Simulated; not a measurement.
Species: Md2+. Configuration: [Rn] 5f13. Calculated with a radial shooting solver on a logarithmic mesh with Libxc functionals: scalar-relativistic Kohn-Sham, Slater X-alpha with alpha = 0.596, spin-polarised, spherical densities, point nucleus; open shells are filled with parallel spins first (spin-orbit coupling, left out, can overturn this in heavy ions).

Unscreened Slater integrals over Kohn-Sham orbitals (hartree). They are taken over the spin-up orbitals.

integral,value
"F0(5f,5f)",0.83939
"F2(5f,5f)",0.40916
"F4(5f,5f)",0.26539
"F6(5f,5f)",0.19434
"F0(5f,6p)",0.64758
"F2(5f,6p)",0.27652
"G2(5f,6p)",0.17895
"G4(5f,6p)",0.13106
"F0(5f,6s)",0.76894
"G3(5f,6s)",0.23551
"F0(6p,6p)",0.56811
"F2(6p,6p)",0.30871
"F0(6p,6s)",0.63099
"G1(6p,6s)",0.37617
"F0(6s,6s)",0.73136

Derived for the open shells (J is the average intra-shell exchange parameter used in DFT+U). 5f: F4/F2 = 0.649, F6/F2 = 0.475, J = (286 F2 + 195 F4 + 250 F6)/6435 = 0.03378 hartree.

Time and hardware: the run behind this took 0.53 s of wall time on one thread (processor not recorded).
